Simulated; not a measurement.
Results of a calculation; reference values are marked as such.
No XXII, 81 electrons, occupied as [Hg] 6p1 (not the ground configuration).

Code: a radial shooting solver on a logarithmic mesh with Libxc functionals. Model: Dirac Kohn-Sham, PBE, spin-unpolarised, spherical densities, finite nucleus; open shells fill j = l - 1/2 first; Fermi nuclear charge, rms radius 5.9 fm (estimated from 0.836 A^(1/3) + 0.57 fm).

Energy parts (eV):
part                       energy
total                  -996235.82
kinetic                1302721.97
electron-nucleus      -2607270.77
Hartree                 323601.07
exchange-correlation    -15288.09

Orbitals (lengths in bohr, moments of r in powers of bohr; <r^-3> diverges for s and p1/2; r(max) is where P^2 peaks):
1s1/2: occ. 2; eigenvalue (eV) -149973.9; <r> 0.01162; <r^2> 0.0001930; r(max) 0.006636; small-component weight 1.63e-01
2s1/2: occ. 2; eigenvalue (eV) -29585.65; <r> 0.04785; <r^2> 0.002790; r(max) 0.04114; small-component weight 3.92e-02
2p1/2: occ. 2; eigenvalue (eV) -28698.62; <r> 0.03805; <r^2> 0.001866; r(max) 0.02831; small-component weight 3.96e-02
2p3/2: occ. 4; eigenvalue (eV) -22213.88; <r> 0.04974; <r^2> 0.003020; r(max) 0.03864; <r^-3> 51750; small-component weight 3.18e-02
3s1/2: occ. 2; eigenvalue (eV) -8082.915; <r> 0.1253; <r^2> 0.01815; r(max) 0.1170; small-component weight 1.37e-02
3p1/2: occ. 2; eigenvalue (eV) -7665.373; <r> 0.1168; <r^2> 0.01609; r(max) 0.1074; small-component weight 1.37e-02
3p3/2: occ. 4; eigenvalue (eV) -6130.717; <r> 0.1377; <r^2> 0.02208; r(max) 0.1276; <r^-3> 13460; small-component weight 1.14e-02
3d3/2: occ. 4; eigenvalue (eV) -5475.035; <r> 0.1180; <r^2> 0.01635; r(max) 0.09731; <r^-3> 2418; small-component weight 1.13e-02
3d5/2: occ. 6; eigenvalue (eV) -5185.032; <r> 0.1239; <r^2> 0.01791; r(max) 0.1025; <r^-3> 1739; small-component weight 1.07e-02
4s1/2: occ. 2; eigenvalue (eV) -2540.449; <r> 0.2695; <r^2> 0.08219; r(max) 0.2589; small-component weight 5.18e-03
4p1/2: occ. 2; eigenvalue (eV) -2344.043; <r> 0.2660; <r^2> 0.08073; r(max) 0.2537; small-component weight 5.09e-03
4p3/2: occ. 4; eigenvalue (eV) -1921.259; <r> 0.3051; <r^2> 0.1057; r(max) 0.2915; <r^-3> 3784; small-component weight 4.21e-03
4d3/2: occ. 4; eigenvalue (eV) -1612.148; <r> 0.2979; <r^2> 0.1022; r(max) 0.2778; <r^-3> 654.3; small-component weight 4.00e-03
4d5/2: occ. 6; eigenvalue (eV) -1537.744; <r> 0.3089; <r^2> 0.1096; r(max) 0.2880; <r^-3> 456.0; small-component weight 3.80e-03
4f5/2: occ. 6; eigenvalue (eV) -1131.867; <r> 0.2897; <r^2> 0.09721; r(max) 0.2388; <r^-3> 120.1; small-component weight 3.46e-03
4f7/2: occ. 8; eigenvalue (eV) -1110.779; <r> 0.2949; <r^2> 0.1005; r(max) 0.2432; <r^-3> 110.8; small-component weight 3.38e-03
5s1/2: occ. 2; eigenvalue (eV) -954.3584; <r> 0.5355; <r^2> 0.3202; r(max) 0.5203; small-component weight 1.91e-03
5p1/2: occ. 2; eigenvalue (eV) -870.3123; <r> 0.5471; <r^2> 0.3355; r(max) 0.5284; small-component weight 1.82e-03
5p3/2: occ. 4; eigenvalue (eV) -750.7523; <r> 0.6170; <r^2> 0.4258; r(max) 0.5979; <r^-3> 1087; small-component weight 1.52e-03
5d3/2: occ. 4; eigenvalue (eV) -624.0007; <r> 0.6506; <r^2> 0.4767; r(max) 0.6217; <r^-3> 173.0; small-component weight 1.34e-03
5d5/2: occ. 6; eigenvalue (eV) -604.5445; <r> 0.6701; <r^2> 0.5052; r(max) 0.6412; <r^-3> 120.6; small-component weight 1.28e-03
5f5/2: occ. 0; eigenvalue (eV) -452.4516; <r> 0.7394; <r^2> 0.6214; r(max) 0.6877; <r^-3> 26.38; small-component weight 1.01e-03
5f7/2: occ. 0; eigenvalue (eV) -447.8813; <r> 0.7483; <r^2> 0.6361; r(max) 0.6967; <r^-3> 24.39; small-component weight 9.91e-04
6s1/2: occ. 2; eigenvalue (eV) -467.7128; <r> 0.9755; <r^2> 1.055; r(max) 0.9723; small-component weight 7.84e-04
6p1/2: occ. 1; eigenvalue (eV) -432.1959; <r> 1.013; <r^2> 1.139; r(max) 1.008; small-component weight 7.38e-04
6p3/2: occ. 0; eigenvalue (eV) -391.1099; <r> 1.115; <r^2> 1.379; r(max) 1.118; <r^-3> 384.4; small-component weight 6.44e-04
7s1/2: occ. 0; eigenvalue (eV) -281.6081; <r> 1.568; <r^2> 2.724; r(max) 1.633; small-component weight 4.19e-04

The highest occupied level is 6p1/2 at -432.20 eV. The configuration is held as typed, so some empty levels lie below it. The electron density at the nucleus is 1.45e+07 e/bohr^3. Summed over all electrons, <r^2> = 14.76 bohr^2, which gives a Langevin (diamagnetic) susceptibility term of -11.7 x 10^-6 cm^3/mol. The density falls to 0.001 e/bohr^3 at r = 1.95 bohr.

The run behind this took 0.17 s (wall time) on one thread (processor not recorded).
